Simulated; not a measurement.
Ca I, 20 electrons, occupied as [Ar] 4s2. Calculated with a radial shooting solver on a logarithmic mesh with Libxc functionals: non-relativistic Kohn-Sham, exchange-only PBE, spin-polarised, spherical densities, point nucleus.

Local quantities along the radius. ELF = 1/(1 + alpha^2) is the electron localisation function; alpha = (tau - tau_W)/tau_unif compares the Pauli kinetic energy density with that of the uniform gas (summed over spins); r v_xc is r times the local exchange-correlation potential of spin up (hartree bohr).

| r (bohr) | ELF | alpha | r v_xc |
|---|---|---|---|
| 0.005717 | 1.000 | 0.01447 | -0.1280 |
| 0.006549 | 1.000 | 0.01514 | -0.1402 |
| 0.007503 | 1.000 | 0.01594 | -0.1538 |
| 0.008597 | 1.000 | 0.01691 | -0.1690 |
| 0.009849 | 1.000 | 0.01810 | -0.1858 |
| 0.01128 | 1.000 | 0.01957 | -0.2043 |
| 0.01293 | 1.000 | 0.02140 | -0.2246 |
| 0.01481 | 0.999 | 0.02372 | -0.2467 |
| 0.0171 | 0.999 | 0.02689 | -0.2719 |
| 0.0196 | 0.999 | 0.03083 | -0.2974 |
| 0.02245 | 0.999 | 0.03605 | -0.3241 |
| 0.02572 | 0.998 | 0.04314 | -0.3518 |
| 0.02947 | 0.997 | 0.05299 | -0.3800 |
| 0.03376 | 0.996 | 0.06703 | -0.4079 |
| 0.03868 | 0.992 | 0.08763 | -0.4348 |
| 0.04432 | 0.986 | 0.1188 | -0.4595 |
| 0.05077 | 0.973 | 0.1673 | -0.4810 |
| 0.05864 | 0.941 | 0.2507 | -0.4992 |
| 0.06718 | 0.874 | 0.3802 | -0.5115 |
| 0.07697 | 0.743 | 0.5878 | -0.5192 |
| 0.08818 | 0.553 | 0.8992 | -0.5235 |
| 0.101 | 0.374 | 1.293 | -0.5253 |
| 0.1157 | 0.274 | 1.629 | -0.5266 |
| 0.1326 | 0.259 | 1.692 | -0.5394 |
| 0.1519 | 0.326 | 1.438 | -0.5826 |
| 0.1741 | 0.468 | 1.067 | -0.6510 |
| 0.201 | 0.642 | 0.7460 | -0.7267 |
| 0.2303 | 0.763 | 0.5568 | -0.7866 |
| 0.2638 | 0.829 | 0.4542 | -0.8279 |
| 0.3023 | 0.853 | 0.4149 | -0.8456 |
| 0.3463 | 0.839 | 0.4380 | -0.8352 |
| 0.3968 | 0.758 | 0.5657 | -0.7962 |
| 0.4546 | 0.531 | 0.9394 | -0.7388 |
| 0.5208 | 0.233 | 1.815 | -0.6855 |
| 0.5967 | 0.112 | 2.815 | -0.6237 |
| 0.6891 | 0.157 | 2.316 | -0.6082 |
| 0.7895 | 0.417 | 1.184 | -0.7458 |
| 0.9045 | 0.730 | 0.6088 | -0.8539 |
| 1.036 | 0.853 | 0.4150 | -0.9019 |
| 1.187 | 0.877 | 0.3750 | -0.9015 |
| 1.36 | 0.851 | 0.4183 | -0.8598 |
| 1.558 | 0.759 | 0.5627 | -0.7863 |
| 1.785 | 0.541 | 0.9207 | -0.7026 |
| 2.045 | 0.250 | 1.732 | -0.6378 |
| 2.362 | 0.103 | 2.952 | -0.5941 |
| 2.706 | 0.104 | 2.930 | -0.5443 |
| 3.101 | 0.277 | 1.614 | -0.5441 |
| 3.552 | 0.721 | 0.6226 | -0.5756 |
| 4.07 | 0.957 | 0.2115 | -0.5634 |
| 4.663 | 0.995 | 0.06935 | -0.5218 |
| 5.342 | 1.000 | 0.02208 | -0.4766 |
| 6.12 | 1.000 | 0.006645 | -0.4443 |
| 7.012 | 1.000 | 0.001826 | -0.4267 |
| 8.098 | 1.000 | 0.0004097 | -0.4034 |
| 9.278 | 1.000 | 0.00008738 | -0.3504 |
| 10.63 | 1.000 | 0.00001613 | -0.2685 |
| 12.18 | 1.000 | 2.504e-06 | -0.1825 |
| 13.95 | 1.000 | 3.125e-07 | -0.1116 |

On this mesh the ELF has minima near r = 0.13, 0.60, 2.4 bohr, which separate the shells, and maxima near 0.30 (0.85), 1.2 (0.88).

Self-consistent cycle (total energy in hartree, residual of the potential): 1: -676.426962, 2e+00; 2: -676.525168, 1e+00; 3: -676.575558, 1e-01; 4: -676.575984, 1e-02; 5: -676.576012, 9e-04; 6: -676.576012, 4e-04; 7: -676.576012, 3e-05; 8: -676.576012, 2e-06; 9: -676.576012, 1e-06; 10: -676.576012, 9e-07; 11: -676.576012, 1e-07; 12: -676.576012, 5e-09; 13: -676.576012, 2e-10.

Cost: the calculation behind this needed 0.13 s on one thread of Arm Neoverse V2. The host was shared with other jobs, which can slow a run.
